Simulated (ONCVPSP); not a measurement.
Pseudopotential generation for zinc: ONCV, PBE, scalar-relativistic.

zinc (Zn), optimised norm-conserving Vanderbilt (ONCV), made with ONCVPSP 4.0.1 (PBE, scalar-relativistic). Core [Ar], reference 3d10 4s2. Waves: 4s: rc 1.55 bohr, ncon 4, nbas 8, qcut 4.6 1/bohr, 2 projectors, debl 2.2 Ha; p scattering state at 0.16 Ha: rc 1.25 bohr, ncon 3, nbas 6, qcut 6.2 1/bohr, 1 projector; 3d: rc 1.25 bohr, ncon 3, nbas 8, qcut 14.3 1/bohr, local. Local part: the d channel. Core correction: Teter function, fcfact 5.25, rcfact 1.3.

All-electron outer shells of the reference configuration (PBE, scalar-relativistic, ld1.x):

| shell | level (eV) | outermost node (bohr) | outermost maximum (bohr) |
| --- | --- | --- | --- |
| 3p | -83.40 | 0.25 | 0.59 |
| 3d | -10.14 | – | 0.57 |
| 4s | -5.98 | 0.85 | 2.09 |

(1) Does the generator finish with these settings?

## Answers

(1) No. ONCVPSP 4.0.1 stopped with "optimize: ERROR ps0norm > uunorm, code will stop": the continuity conditions at rc already need more norm inside rc than the all-electron wave has, so norm conservation cannot be met. It happened in the s channel.

The ONCVPSP run behind this lasted 0.43 s of wall time on one thread (processor not recorded).
